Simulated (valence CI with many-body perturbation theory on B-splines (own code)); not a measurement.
# E1 transitions of Hs CIII

Level of theory: relativistic CI+MBPT: four valence electrons over a frozen Dirac-Fock core [He], radial functions for each j: 11 s, 11 p, 10 d, 8 f, 5 g, 2 h, with the one-electron correlation potential Σ1 (screened to all orders), the two-electron term Σ2, the three-electron term Σ3, Breit, model QED; selected single and double excitations, second order for the rest, scaled by the run's own slope (own B-spline code, finite nucleus).

The last digits are not significant, and no measured levels were compared; by estimate large intervals hold to a few tenths of a per cent, small ones and those within an open d or f shell to about a per cent. Among the levels kept, up to 1400 cm⁻¹ of a level comes from second order outside the variational space, and about a tenth of that is noise between levels of different J, which matters for small intervals.

Lines 151 to 200 of 600 in falling wavelength, among levels below 3015.3 Ry, chosen from the strongest by gf and those to the six lowest levels. Wavelengths and rates use the calculated energies. Electric multipoles are in the length gauge, E1 and E2 with the static RPA response of the core. Weak lines are less certain than strong ones. Lines between different terms over intervals too small for the method are left out, as are lines whose strength nearly cancels. The highest levels of a list are the least certain.

Levels are named by their leading jj configuration (3d3/2^4 stands for four electrons in 3d with j = 3/2), which in mixed levels can hold well under half, so a name can repeat and another be missing. Letters in brackets count levels of one name in rising energy.

```csv
λ vac (nm),Upper,Lower,A (s⁻¹),S (a.u.) with core polarisation,S without
0.4295,(2s 2p1/2 2p3/2 3d3/2) J=2 [b],(2s 2p1/2 2p3/2 3p1/2) J=3,1.56e+13,3.04e-03,3.04e-03
0.4293,(2s 2p1/2 2p3/2 3d3/2) J=2 [d],(2s 2p1/2 2p3/2 3p1/2) J=1 [b],9.02e+12,1.76e-03,1.76e-03
0.4293,(2s 2p1/2 2p3/2 3p3/2) J=0 [a],(2s 2p1/2^2 4s) J=1,1.68e+13,6.55e-04,6.55e-04
0.4292,(2s 2p1/2 2p3/2 3d3/2) J=1 [d],(2s 2p1/2 2p3/2 3p1/2) J=1 [b],2.35e+13,2.75e-03,2.75e-03
0.4292,(2s 2p1/2 2p3/2 3p3/2) J=2 [a],(2s 2p1/2 2p3/2 3s) J=3,4.62e+12,9.01e-04,9.01e-04
0.4292,(2s 2p1/2 2p3/2 3d3/2) J=2 [d],(2s 2p1/2 2p3/2 3p1/2) J=2 [c],1.35e+13,2.64e-03,2.64e-03
0.4291,(2s 2p1/2 2p3/2 3p3/2) J=2 [d],(2s 2p1/2 2p3/2 3s) J=2 [c],3.51e+13,6.84e-03,6.85e-03
0.4291,(2s 2p1/2 2p3/2 3d3/2) J=1 [d],(2s 2p1/2 2p3/2 3p1/2) J=2 [c],1.04e+13,1.21e-03,1.21e-03
0.4286,(2s 2p1/2 2p3/2 3p3/2) J=1 [c],(2s 2p1/2 2p3/2 3s) J=1 [c],3.83e+13,4.46e-03,4.46e-03
0.4279,(2s^2 2p1/2 3p3/2) J=2,(2s^2 2p1/2 3s) J=1,9.59e+13,1.85e-02,1.85e-02
0.4279,(2s 2p1/2 2p3/2 3p3/2) J=1 [c],(2s 2p1/2 2p3/2 3s) J=2 [c],5.79e+12,6.72e-04,6.72e-04
0.4279,(2s 2p1/2 2p3/2 3p3/2) J=2 [b],(2s 2p1/2 2p3/2 3s) J=1 [a],7.25e+12,1.40e-03,1.40e-03
0.4275,(2s^2 2p1/2 3p3/2) J=1,(2s^2 2p1/2 3s) J=1,3.26e+13,3.77e-03,3.77e-03
0.4275,(2s 2p1/2 2p3/2 3d3/2) J=3 [c],(2s 2p1/2 2p3/2 3p1/2) J=2 [b],2.88e+12,7.77e-04,7.77e-04
0.4274,(2s 2p1/2^2 3p3/2) J=2,(2s 2p1/2^2 3s) J=1,9.57e+13,1.85e-02,1.85e-02
0.4274,(2s 2p1/2 2p3/2 3p3/2) J=1 [a],(2s 2p1/2 2p3/2 3s) J=2 [a],1.74e+13,2.01e-03,2.01e-03
0.4273,(2s 2p1/2 2p3/2 3d3/2) J=0 [b],(2s 2p1/2 2p3/2 3p1/2) J=1 [b],2.52e+13,9.69e-04,9.69e-04
0.4273,(2s 2p1/2 2p3/2 3p3/2) J=0 [a],(2s 2p1/2 2p3/2 3s) J=1 [a],6.10e+13,2.35e-03,2.35e-03
0.4272,(2p1/2^2 2p3/2 3p3/2) J=2,(2p1/2^2 2p3/2 3s) J=2,2.98e+13,5.73e-03,5.73e-03
0.4272,(2s^2 2p1/2 3p3/2) J=1,(2s^2 2p1/2 3s) J=0,6.47e+13,7.47e-03,7.47e-03
0.4271,(2s 2p1/2 2p3/2 3p3/2) J=1 [d],(2s 2p1/2 2p3/2 3s) J=2 [c],5.32e+12,6.13e-04,6.13e-04
0.4267,(2s 2p1/2 2p3/2 3d5/2) J=3 [b],(2p1/2^2 2p3/2 3s) J=2,3.01e+12,8.07e-04,8.07e-04
0.4261,(2s 2p1/2 2p3/2 3d3/2) J=2 [b],(2s 2p1/2 2p3/2 3p1/2) J=2 [a],7.77e+12,1.48e-03,1.48e-03
0.4260,(2s 2p1/2 2p3/2 3p3/2) J=0 [b],(2s 2p1/2 2p3/2 3s) J=1 [b],7.63e+13,2.91e-03,2.91e-03
0.4259,(2s 2p1/2 2p3/2 3p3/2) J=2 [d],(2s 2p1/2 2p3/2 3s) J=1 [b],5.45e+13,1.04e-02,1.04e-02
0.4259,(2s 2p1/2 2p3/2 3d5/2) J=2 [b],(2p1/2^2 2p3/2 3s) J=1,1.61e+13,3.07e-03,3.07e-03
0.4255,(2s 2p1/2 2p3/2 3p3/2) J=2 [b],(2s 2p1/2 2p3/2 3s) J=3,1.70e+13,3.22e-03,3.22e-03
0.4254,(2s 2p1/2 2p3/2 3p3/2) J=1 [c],(2s 2p1/2 2p3/2 3s) J=0,4.47e+13,5.09e-03,5.09e-03
0.4252,(2s^2 2p3/2 3p3/2) J=2,(2s^2 2p3/2 3s) J=1,4.95e+13,9.39e-03,9.39e-03
0.4251,(2s 2p1/2^2 3p3/2) J=1,(2s 2p1/2^2 3s) J=1,3.32e+13,3.77e-03,3.77e-03
0.4248,(2s 2p1/2 2p3/2 3p3/2) J=1 [c],(2s 2p1/2 2p3/2 3s) J=1 [b],7.92e+12,8.99e-04,8.99e-04
0.4246,(2s 2p1/2 2p3/2 3p3/2) J=1 [d],(2s 2p1/2 2p3/2 3s) J=0,1.64e+13,1.85e-03,1.85e-03
0.4244,(2s 2p1/2 2p3/2 3d5/2) J=0,(2p1/2^2 2p3/2 3s) J=1,4.43e+13,1.67e-03,1.67e-03
0.4241,(2s 2p1/2 2p3/2 3p3/2) J=2 [a],(2s 2p1/2 2p3/2 3s) J=2 [a],2.89e+13,5.43e-03,5.43e-03
0.4239,(2s 2p1/2 2p3/2 3p3/2) J=1 [d],(2s 2p1/2 2p3/2 3s) J=1 [b],6.14e+13,6.93e-03,6.93e-03
0.4235,(2s 2p1/2 2p3/2 3d5/2) J=2 [b],(2p1/2^2 2p3/2 3s) J=2,1.62e+13,3.04e-03,3.04e-03
0.4235,(2s 2p1/2 2p3/2 3d3/2) J=1 [b],(2s 2p1/2 2p3/2 3p1/2) J=2 [a],1.61e+13,1.81e-03,1.81e-03
0.4230,(2s 2p1/2 2p3/2 3p3/2) J=3 [b],(2s 2p1/2 2p3/2 3s) J=3,5.37e+13,1.41e-02,1.41e-02
0.4227,(2s^2 2p3/2 3p3/2) J=2,(2s^2 2p3/2 3s) J=2,4.96e+13,9.24e-03,9.24e-03
0.4205,(2s 2p1/2 2p3/2 3p3/2) J=2 [b],(2s 2p1/2 2p3/2 3s) J=2 [a],2.16e+13,3.96e-03,3.96e-03
0.4188,(2p1/2^2 2p3/2 3p3/2) J=0,(2p1/2^2 2p3/2 3s) J=1,5.54e+13,2.01e-03,2.01e-03
0.4181,(2s^2 2p3/2 3p3/2) J=0,(2s^2 2p3/2 3s) J=1,1.04e+14,3.74e-03,3.74e-03
0.4155,(2s 2p1/2 2p3/2 3p3/2) J=3 [c],(2s 2p1/2 2p3/2 3s) J=2 [b],1.25e+13,3.09e-03,3.09e-03
0.4096,(2s 2p1/2 2p3/2 3p3/2) J=2 [c],(2s 2p1/2 2p3/2 3s) J=1 [a],5.24e+12,8.89e-04,8.89e-04
0.4092,(2s 2p1/2 2p3/2 3p3/2) J=1 [d],(2s 2p1/2 2p3/2 3s) J=2 [b],1.58e+13,1.60e-03,1.60e-03
0.3120,(2s^2 2p1/2 5s) J=1,(2s^2 2p1/2 4p1/2) J=0,1.29e+13,5.81e-04,5.81e-04
0.3096,(2s^2 2p1/2 5s) J=0,(2s^2 2p1/2 4p1/2) J=1,3.68e+13,5.39e-04,5.39e-04
0.3095,(2s^2 2p1/2 5s) J=1,(2s^2 2p1/2 4p1/2) J=1,2.44e+13,1.07e-03,1.07e-03
0.3031,(2s^2 2p1/2 5p1/2) J=1,(2s^2 2p1/2 4s) J=1,7.63e+13,3.15e-03,3.15e-03
0.3029,(2s^2 2p1/2 5p1/2) J=1,(2s^2 2p1/2 4s) J=0,3.83e+13,1.57e-03,1.57e-03
```

A run of the calculation behind this took 1.7 min of wall time on one thread of Arm Neoverse V2. The host was shared with other jobs.
